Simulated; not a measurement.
`BC(C)N=C=C` + H₂Se → `BC(C)[SeH]` + `C=C=N`  (substitution at a C–N bond)

Computed with an electronic-structure code on PBE0-D4/def2-TZVP structures; ΔE is electronic, products minus reactants. CBS: MP2 limit from def2 TZ/QZ plus the TZ coupled-cluster correction, frozen cores. This one scheme is used for every species. For Se outer-core shells are correlated without core-valence functions, which leaves a few kJ/mol of doubt a bond. Scalar relativity is left out up to krypton. One conformer a species, not always the lowest.

| level | ΔE (kJ/mol) |
| --- | --- |
| HF/def2-TZVPP | -7.7 |
| SCS-MP2/def2-QZVPP | -15.0 |

Problem. What does CCSD(T)/CBS give? (An estimate is asked.)

Solution. Computed: -15.8 kJ/mol. The listed levels differ from it by 8.1, 0.8 kJ/mol.

Largest T1 diagnostic among the species: 0.015.

In def2-TZVPP, CCSD(T) changes the Hartree–Fock value by −7.0 kJ/mol (the triples alone add −0.5 kJ/mol) and MP2 changes it by −8.5 kJ/mol.

CCSD(T)/CBS has its own doubt, a few kJ/mol and more with outer-core shells, so smaller differences from it don't rank the levels.

Wall times of runs on species here (3 to 14 atoms): PBE0-D4/def2-TZVPP single point (4 runs), 0.56 to 3.3 s each; CCSD(T)/def2-TZVPP single point (4 runs), 1.4 s to 14 min each. They ran on 2 to 4 threads of AMD EPYC 7R13 or Arm Neoverse V2. The hosts were shared with other jobs. The program was a development build.
